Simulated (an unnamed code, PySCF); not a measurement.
C$_{5}$H$_{10}$NO (SMILES CN1CCCC1=[OH+]), charge +1, singlet, at a GFN2-xTB geometry, with bond 10-1 at 1.8 times its length. Base run: CASSCF(4,4)/STO-3G in PySCF.

The PySCF input:
```python
from pyscf import gto, scf, mcscf
import numpy

mol = gto.Mole()
mol.atom = '''
    C     2.10168079   -0.10953776   -0.20484736
    N     0.67766634   -0.21888135   -0.04304488
    C     0.05389423   -1.50395494    0.23190587
    C    -1.39150696   -1.14620253    0.60302857
    C    -1.58070813    0.26820468    0.03210657
    C    -0.18216746    0.74109291   -0.15959477
    O     0.19270897    1.95690941   -0.43669971
    H     2.36938743    0.91550086   -0.45071977
    H     2.60112986   -0.40374491    0.71880644
    H     2.69887471   -1.30613224   -1.64152944
    H     0.11164356   -2.12851994   -0.66463651
    H     0.58616761   -2.01271167    1.03661500
    H    -2.10425793   -1.85596943    0.19289563
    H    -1.51416602   -1.13415907    1.68508485
    H    -2.15380058    0.92062126    0.69200106
    H    -2.09077733    0.25255972   -0.93648954
    H    -0.53127273    2.60001541   -0.49123446
'''
mol.basis = 'sto-3g'
mol.charge = 1
mol.verbose = 3
mol.build()

mf = scf.RHF(mol)
mf.kernel()
mc = mcscf.CASSCF(mf, 4, 4)
mc.fix_spin_(ss=0.0)
mc.kernel()
occ = numpy.linalg.eigvalsh(mc.fcisolver.make_rdm1(mc.ci, mc.ncas, mc.nelecas))[::-1]
ss = mc.fcisolver.spin_square(mc.ci, mc.ncas, mc.nelecas)[0]
print('natural occupations', occ.round(4), ' <S^2>', round(ss, 4))
```

Programs used: unnamed code, PySCF; a row that names a program was run with it.

Each row names what was changed in the base input (with any setting that the change needs).

```csv
change,ΔE vs base (mEh),natural occupations,<S^2> of the state
base,0.000,1.94 1.72 0.28 0.06,0.00
start = MP2 natural orbitals,0.000,1.94 1.72 0.28 0.06,0.00
code = unnamed,0.041,-,-
orbitals = fixed (CASCI),[?],1.98 1.74 0.26 0.02,0.00
"active space = 2 electrons, 2 orbitals",[?],[?],0.00
state_average = 2 states,[?],-,-
solver = newton,0.000,1.94 1.72 0.28 0.06,0.00
"code = unnamed; correction = SC-NEVPT2, all electrons",-329.5,-,-
"active space = 6 electrons, 6 orbitals",-28.641,1.98 1.94 1.72 0.28 0.06 0.02,0.00
correction = SC-NEVPT2,-329.6,1.94 1.72 0.28 0.06,0.00
orbitals = fixed (CASCI); correction = SC-NEVPT2,-328.3,1.98 1.74 0.26 0.02,0.00
```

**Question.** What belongs in the gaps?

**Answer.** 
- orbitals = fixed (CASCI), ΔE vs base (mEh): 23.648
- active space = 2 electrons, 2 orbitals, ΔE vs base (mEh): 22.001
- active space = 2 electrons, 2 orbitals, natural occupations: 1.72 0.28
- state_average = 2 states, ΔE vs base (mEh): 4.963

Active orbitals are taken around the Fermi level unless the row says otherwise; CASSCF can end in different local minima, and two programs can end on different orbitals. State-averaged rows give the lowest state.
